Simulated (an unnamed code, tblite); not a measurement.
Removing an electron: SiHMe2(N(SiMe3)2) (C₈H₂₅NSi₃). Total charge 0; singlet. Geometry: r2SCAN-D4/def2-SVP. The unnamed code, gas phase; energy differences of separate SCF runs; the oxidised species was run as a doublet alone.

```xyz
37

Si   -1.585    1.168    0.046
H    -1.235    2.550   -0.408
C    -2.917    0.496   -1.100
H    -3.823    1.125   -1.064
H    -3.213   -0.531   -0.833
H    -2.557    0.478   -2.141
C    -2.272    1.368    1.788
H    -2.838    0.494    2.140
H    -2.955    2.234    1.801
H    -1.464    1.570    2.511
N    -0.106    0.210   -0.057
Si    1.351    0.976   -0.725
C     2.489   -0.285   -1.546
C     0.946    2.214   -2.087
C     2.281    1.865    0.649
Si   -0.035   -1.456    0.540
C    -1.544   -1.900    1.579
C     1.449   -1.696    1.678
C     0.014   -2.688   -0.884
H     2.018   -0.707   -2.449
H     2.803   -1.122   -0.905
H     3.403    0.240   -1.869
H     0.221    1.803   -2.808
H     1.872    2.440   -2.643
H     0.544    3.165   -1.709
H     2.607    1.165    1.435
H     3.175    2.384    0.266
H     1.634    2.621    1.125
H    -1.576   -1.341    2.527
H    -1.472   -2.971    1.833
H    -2.506   -1.756    1.061
H     1.364   -1.033    2.554
H     1.475   -2.735    2.048
H     2.418   -1.492    1.199
H    -0.025   -3.722   -0.503
H     0.918   -2.592   -1.503
H    -0.858   -2.542   -1.544
```

The xTB rows come from tblite. Single mean-field runs in def2-TZVP are fitted with def2-universal-jkfit.

| level | −HOMO (eV) | vertical IE (eV) | −LUMO (eV) | HOMO–LUMO gap (eV) |
| --- | --- | --- | --- | --- |
| GFN1-xTB | 10.62 | 12.78 | 4.10 | 6.52 |
| GFN2-xTB | 9.61 | 11.98 | 4.24 | 5.37 |
| PBE-D4/def2-TZVP | 5.55 | 7.90 | 0.09 | 5.46 |

Problem. Estimate the rows for PBE0-D4/def2-TZVP, ωB97M-V/def2-TZVP.

Solution. 
| level | −HOMO (eV) | vertical IE (eV) | −LUMO (eV) | HOMO–LUMO gap (eV) |
| --- | --- | --- | --- | --- |
| PBE0-D4/def2-TZVP | 6.82 | 8.25 | -0.67 | 7.49 |
| ωB97M-V/def2-TZVP | 9.09 | 8.55 | -2.00 | 11.10 |

Relaxing the oxidised species (r2SCAN-D4/def2-SVP) changes its energy by -0.23 eV at PBE-D4/def2-TZVP, so the adiabatic ionisation energy to this nearest minimum is 7.67 eV. At PBE0-D4/def2-TZVP it is 7.90 eV.   Raw xTB energy differences between charge states are shifted by several eV; the methods need an empirical correction for them.

Wall-clock times with 37 atoms in the input: PBE-D4/def2-TZVP single point in the unnamed code (3 runs), 3.5 to 6.5 s each on one NVIDIA H100 GPU, with 2 threads; PBE0-D4/def2-TZVP single point in the unnamed code (2 runs), 3.3 to 7.5 s each on one NVIDIA H100 GPU, with 2 threads; wB97M-V/def2-TZVP single point in the unnamed code (2 runs), 4.4 to 14 s each on one NVIDIA H100 GPU, with 2 threads. They ran on 2 threads of AMD EPYC 7R13, plus one NVIDIA H100 GPU. Each time covers all that its run computed. The hosts and some GPUs were shared with other jobs. The unnamed code was a development build.
